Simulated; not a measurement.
**How the barrier moves along a series**

Four-centre ligand exchange: in every member these bonds form or tighten: H–S, H–Si; these break or loosen: H–H, S–Si. Only the spectator groups change.

Gas-phase electronic energies, without zero-point energy, by CCSD(T) at an estimated basis limit (MP2 extrapolated from triple and quadruple zeta, plus CCSD(T) − MP2 in triple zeta); the program, def2-TZVPP and QZVPP, frozen cores, on PBE0-D4/def2-TZVP structures. Extrapolation: Hartree–Fock as exp(−7.88 √X), correlation as X^−2.97. All energies, in kJ/mol, count from the separated reactants, without counterpoise correction; the start and end structures are the complexes reached by relaxing down from the saddle, and deeper ones may exist. Brackets give SMILES, or, where every atom is bracketed, only which atoms are joined. Steps whose reference was doubtful or whose search ended elsewhere are left out.

| reactants | products | start structure | saddle | end structure |
| --- | --- | --- | --- | --- |
| SiH₄S ([SiH3][SH]) + H₂ | SiH₄ + H₂S | -2.2 | ? | 28.9 |
| Si₂H₆S ([SiH3][SiH2][SH]) + H₂ | Si₂H₆ ([SiH3][SiH3]) + H₂S | -2.7 | 239.7 | 27.8 |
| Si₂H₆SO ([SiH3][O][SiH2][SH]) + H₂ | Si₂H₆O ([SiH3][O][SiH3]) + H₂S | -2.3 | 237.1 | 40.2 |
| CH₆OSSi ([CH3][O][SiH2][SH]) + H₂ | CH₆OSi ([CH3][O][SiH3]) + H₂S | -2.2 | 225.2 | 45.3 |

Problem. What is the height of the saddle for SiH₄S ([SiH3][SH]) + H₂? (To be estimated.)

Solution. Computed: 246.0 kJ/mol relative to the separated reactants, the highest of the series; above its start structure the barrier is 246.0 − (-2.2) ≈ 248.2 kJ/mol.

T1 diagnostic: at most 0.015.

For scale, one of the runs: CCSD(T)/def2-TZVPP, 269 basis functions, launched by `dft run in.yaml --threads 4 --pin off --events-out ev --progress --plain --max-ram 9574MiB`. The run took 2.2 min on 4 CPU threads of an Arm Neoverse V2 (shared host), with 6.3 GiB of host memory at its peak.
